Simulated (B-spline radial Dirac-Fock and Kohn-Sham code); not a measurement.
**X-ray scattering factor of No¹³⁺**

System: the No¹³⁺ ion, [Xe] 4f14 5d10 5f7 6s2 6p2.

The computed values come from an atomic code on a B-spline grid: Dirac-Fock orbitals of the configuration average with a finite nucleus. f₀ is the Fourier transform of the spherical electron density, S the Waller-Hartree incoherent function, and s = sin θ/λ.

```
s (Å⁻¹)      f₀       S
      0  89.000   0.000
   0.09  87.613   1.289
   0.11  86.948   1.885
   0.13  86.166   2.568
   0.16  84.792   3.724
    0.2  82.635   5.433
   0.24  80.183   7.238
   0.29  76.830   9.507
   0.34  73.303  11.700
   0.42  67.629  14.975
    0.5  62.252  18.001
   0.61  55.712  21.912
   0.73  49.798  25.956
   0.89  43.579  30.959
   1.07  38.177  36.043
    1.3  32.751  41.729
   1.56  27.741  46.911
   1.89  22.563  51.933
   2.28  18.114  56.738
   2.76  14.819  61.827
   3.33  12.597  66.840
   4.03  10.488  71.371
   4.86   8.233  75.024
```

f₀ starts at the number of electrons, 89, and has fallen to half at s ≈ 0.87 Å⁻¹. The sum of ⟨r²⟩ over the electrons is 23.68 bohr².
